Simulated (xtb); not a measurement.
xtb input (GFN2-xTB):

```bash
xtb mol.xyz --gfn 2 --sp --chrg 0 --uhf 0
```
mol.xyz:
```
6

N     -0.01619470    -0.00762807    -1.89004717
H      0.92908906     0.00565600    -2.25613820
H     -0.50621993     0.80488266    -2.24706549
H     -0.48065327    -0.83775629    -2.24065501
Cl     0.01014705     0.00477949     1.18424016
H     -0.00135290    -0.00063725    -0.15789378
```

End of the output:

```
         :::::::::::::::::::::::::::::::::::::::::::::::::::::
         ::                     SUMMARY                     ::
         :::::::::::::::::::::::::::::::::::::::::::::::::::::
         :: total energy              -9.493851204931 Eh    ::
         :: gradient norm              0.007088553850 Eh/a0 ::
         :: HOMO-LUMO gap              9.034143538342 eV    ::
         ::.................................................::
         :: SCC energy                -9.553490990116 Eh    ::
         :: -> isotropic ES            0.026822240233 Eh    ::
         :: -> anisotropic ES         -0.005072749778 Eh    ::
         :: -> anisotropic XC          0.000567312588 Eh    ::
         :: -> dispersion             -0.001356271037 Eh    ::
         :: repulsion energy           0.059639785185 Eh    ::
         :: add. restraining           0.000000000000 Eh    ::
         :: total charge              -0.000000000000 e     ::
         :::::::::::::::::::::::::::::::::::::::::::::::::::::

           -------------------------------------------------
          |                Property Printout                |
           -------------------------------------------------

    * Orbital Energies and Occupations

         #    Occupation            Energy/Eh            Energy/eV
      -------------------------------------------------------------
         1        2.0000           -1.0256566             -27.9095
         2        2.0000           -0.6316871             -17.1891
         3        2.0000           -0.5386298             -14.6569
         4        2.0000           -0.5386298             -14.6569
         5        2.0000           -0.5022461             -13.6668
         6        2.0000           -0.4216758             -11.4744
         7        2.0000           -0.4027664             -10.9598
         8        2.0000           -0.4027664             -10.9598 (HOMO)
         9                         -0.0707678              -1.9257 (LUMO)
        10                          0.0332721               0.9054
        11                          0.0549902               1.4964
        12                          0.0549902               1.4964
Note: The following floating-point exceptions are signalling: IEEE_UNDERFLOW_FLAG IEEE_DENORMAL
normal termination of xtb
        13                          0.0610231               1.6605
        14                          0.0610231               1.6605
        15                          0.1804764               4.9110
        16                          0.1804765               4.9110
        17                          0.2427698               6.6061
      -------------------------------------------------------------
                  HL-Gap            0.3319987 Eh            9.0341 eV
             Fermi-level           -0.2367671 Eh           -6.4428 eV

     #   Z          covCN         q      C6AA      α(0)
     1   7 N        2.582    -0.413    30.754     8.236
     2   1 H        0.860     0.168     1.285     1.775
     3   1 H        0.860     0.168     1.285     1.775
     4   1 H        0.860     0.168     1.285     1.775
     5  17 Cl       0.840    -0.427   113.071    16.267
     6   1 H        0.843     0.336     0.617     1.231

 Mol. C6AA /au·bohr⁶  :        413.943760
 Mol. C8AA /au·bohr⁸  :      11924.870227
 Mol. α(0) /au        :         31.060726

Wiberg/Mayer (AO) data.
largest (>0.10) Wiberg bond orders for each atom

 ---------------------------------------------------------------------------
     #   Z sym  total        # sym  WBO       # sym  WBO       # sym  WBO
 ---------------------------------------------------------------------------
     1   7 N    3.090 --     2 H    0.970     3 H    0.970     4 H    0.970
                             6 H    0.125
     2   1 H    0.972 --     1 N    0.970
     3   1 H    0.972 --     1 N    0.970
     4   1 H    0.972 --     1 N    0.970
     5  17 Cl   0.819 --     6 H    0.762
     6   1 H    0.887 --     5 Cl   0.762     1 N    0.125
 ---------------------------------------------------------------------------

Topologies differ in total number of bonds
Writing topology from bond orders to xtbtopo.mol

molecular dipole:
                 x           y           z       tot (Debye)
 q only:       -0.015      -0.007      -1.723
   full:       -0.015      -0.007      -1.736       4.414
molecular quadrupole (traceless):
                xx          xy          yy          xz          yz          zz
 q only:       -0.455       0.000      -0.455       0.012       0.006       0.910
  q+dip:       -2.490       0.000      -2.490       0.064       0.030       4.980
   full:       -2.559       0.000      -2.560       0.066       0.031       5.119

           -------------------------------------------------
          | TOTAL ENERGY               -9.493851204931 Eh   |
          | GRADIENT NORM               0.007088553850 Eh/α |
          | HOMO-LUMO GAP               9.034143538342 eV   |
           -------------------------------------------------

------------------------------------------------------------------------
------------------------------------------------------------------------
 total:
 SCF:
```
